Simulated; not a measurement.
Calculated with an electronic-structure code (gas phase, PBE0-D4/def2-TZVP geometries, no zero-point term in ΔE). CCSD(T)/CBS adds triple-zeta CCSD(T) − MP2 to the extrapolated MP2 energy (def2 sets, frozen cores). DFT in def2-TZVPP. B3LYP here is the variant with VWN-RPA as its local correlation; programs differ in this. HSE06 is defined as in plane-wave codes. Each species was taken in one conformer, which may not be the lowest. Close contacts that the SMILES don't draw, and that count in the energies: Cl···Al 2.57 Å in `O[Si](F)([AlH2])CCl`.

`O[Si](F)([AlH2])CCl` + `F[Si](F)(F)F` → `F[Si](F)(F)[AlH2]` + `O[Si](F)(F)CCl`  (redistribution)

```json
{"level": "LDA (SPW92)", "ΔE (kJ/mol)": "10.7", "difference from CCSD(T)/CBS": "7.5"}
{"level": "PBE-D4", "ΔE (kJ/mol)": "2.7", "difference from CCSD(T)/CBS": "-0.5"}
{"level": "revPBE-D4", "ΔE (kJ/mol)": "0.3", "difference from CCSD(T)/CBS": "-2.9"}
{"level": "BLYP-D4", "ΔE (kJ/mol)": "-7.1", "difference from CCSD(T)/CBS": "-10.3"}
{"level": "r2SCAN-D4", "ΔE (kJ/mol)": "4.7", "difference from CCSD(T)/CBS": "1.5"}
{"level": "PBE0-D4", "ΔE (kJ/mol)": "3.7", "difference from CCSD(T)/CBS": "0.5"}
{"level": "B3LYP-D4", "ΔE (kJ/mol)": "-5.4", "difference from CCSD(T)/CBS": "-8.6"}
{"level": "r2SCANh-D4", "ΔE (kJ/mol)": "4.8", "difference from CCSD(T)/CBS": "1.6"}
{"level": "r2SCAN0-D4", "ΔE (kJ/mol)": "5.0", "difference from CCSD(T)/CBS": "1.8"}
{"level": "HSE06-D4", "ΔE (kJ/mol)": "4.0", "difference from CCSD(T)/CBS": "0.8"}
{"level": "BHLYP-D4", "ΔE (kJ/mol)": "-4.4", "difference from CCSD(T)/CBS": "-7.6"}
{"level": "CAM-B3LYP-D4", "ΔE (kJ/mol)": "-7.1", "difference from CCSD(T)/CBS": "-10.3"}
{"level": "ωB97X-V", "ΔE (kJ/mol)": "-2.5", "difference from CCSD(T)/CBS": "-5.7"}
{"level": "ωB97M-V", "ΔE (kJ/mol)": "1.9", "difference from CCSD(T)/CBS": "-1.3"}
{"level": "B2PLYP", "ΔE (kJ/mol)": "-3.5", "difference from CCSD(T)/CBS": "-6.7"}
{"level": "PBE-QIDH", "ΔE (kJ/mol)": "5.2", "difference from CCSD(T)/CBS": "2.0"}
{"level": "PBE", "ΔE (kJ/mol)": "0.5", "difference from CCSD(T)/CBS": "-2.7"}
{"level": "revPBE", "ΔE (kJ/mol)": "-3.8", "difference from CCSD(T)/CBS": "-7.0"}
{"level": "BLYP", "ΔE (kJ/mol)": "-11.4", "difference from CCSD(T)/CBS": "-14.6"}
{"level": "r2SCAN", "ΔE (kJ/mol)": "4.1", "difference from CCSD(T)/CBS": "0.9"}
{"level": "PBE0", "ΔE (kJ/mol)": "1.7", "difference from CCSD(T)/CBS": "-1.5"}
{"level": "B3LYP", "ΔE (kJ/mol)": "-8.9", "difference from CCSD(T)/CBS": "-12.1"}
{"level": "r2SCANh", "ΔE (kJ/mol)": "4.2", "difference from CCSD(T)/CBS": "1.0"}
{"level": "HSE06", "ΔE (kJ/mol)": "2.1", "difference from CCSD(T)/CBS": "-1.1"}
{"level": "CAM-B3LYP", "ΔE (kJ/mol)": "-9.3", "difference from CCSD(T)/CBS": "-12.5"}
{"level": "LC-ωPBE", "ΔE (kJ/mol)": "-3.5", "difference from CCSD(T)/CBS": "-6.7"}
{"level": "RPA@PBE/def2-TZVPP", "ΔE (kJ/mol)": "2.2", "difference from CCSD(T)/CBS": "-1.0"}
{"level": "HF/def2-SVP", "ΔE (kJ/mol)": "-14.5", "difference from CCSD(T)/CBS": "-17.7"}
{"level": "MP2/def2-SVP", "ΔE (kJ/mol)": "4.9", "difference from CCSD(T)/CBS": "1.7"}
{"level": "CCSD/def2-SVP", "ΔE (kJ/mol)": "1.4", "difference from CCSD(T)/CBS": "-1.8"}
{"level": "CCSD(T)/def2-SVP", "ΔE (kJ/mol)": "4.4", "difference from CCSD(T)/CBS": "1.2"}
{"level": "MP2/def2-TZVPP", "ΔE (kJ/mol)": "5.7", "difference from CCSD(T)/CBS": "2.5"}
{"level": "SCS-MP2/def2-TZVPP", "ΔE (kJ/mol)": "1.3", "difference from CCSD(T)/CBS": "-1.9"}
{"level": "CCSD/def2-TZVPP", "ΔE (kJ/mol)": "0.1", "difference from CCSD(T)/CBS": "-3.1"}
{"level": "CCSD(T)/def2-TZVPP", "ΔE (kJ/mol)": "3.6", "difference from CCSD(T)/CBS": "0.4"}
{"level": "HF/def2-QZVPP", "ΔE (kJ/mol)": "-12.9", "difference from CCSD(T)/CBS": "-16.1"}
{"level": "MP2/def2-QZVPP", "ΔE (kJ/mol)": "5.7", "difference from CCSD(T)/CBS": "2.5"}
{"level": "SCS-MP2/def2-QZVPP", "ΔE (kJ/mol)": "1.2", "difference from CCSD(T)/CBS": "-2.0"}
{"level": "HF/CBS(def2)", "ΔE (kJ/mol)": "-12.8", "difference from CCSD(T)/CBS": "-16.0"}
{"level": "MP2/CBS(def2)", "ΔE (kJ/mol)": "5.3", "difference from CCSD(T)/CBS": "2.1"}
{"level": "CCSD(T)/CBS", "ΔE (kJ/mol)": "3.2", "difference from CCSD(T)/CBS": "0"}
```

Largest T1 diagnostic among the species: 0.012.

Leaving LDA and LC-ωPBE aside and taking each functional with its dispersion term where it has one, the values spread over 12.3 kJ/mol, from CAM-B3LYP-D4 to PBE-QIDH. LDA lies +10.1 kJ/mol from PBE without D4. The D4 term adds +3.6 kJ/mol with B3LYP and +1.9 kJ/mol with PBE0; it sums over pairs of atoms, weighted by their polarisabilities, and B3LYP, whose exchange is more repulsive, gets the larger term.

CCSD(T)/CBS has its own doubt, a few kJ/mol and more with outer-core shells, so smaller differences from it don't rank the levels.

Wall times of runs on species here (5 to 11 atoms): revPBE-D4/def2-TZVPP single point (4 runs), 0.7 to 2.6 s each; PBE0-D4/def2-TZVPP single point (4 runs), 0.9 to 6 s each; CCSD(T)/def2-SVP single point (4 runs), 1.1 to 6.5 s each; r2SCAN0-D4/def2-TZVPP single point (4 runs), 1.9 to 6.5 s each; wB97M-V/def2-TZVPP single point (4 runs), 3.6 to 20 s each; CCSD(T)/def2-TZVPP single point (4 runs), 28 s to 7 min each. They ran on 2 to 4 threads of Arm Neoverse V1 or Arm Neoverse V2 (where recorded). Some hosts were shared, and the program was a development build.
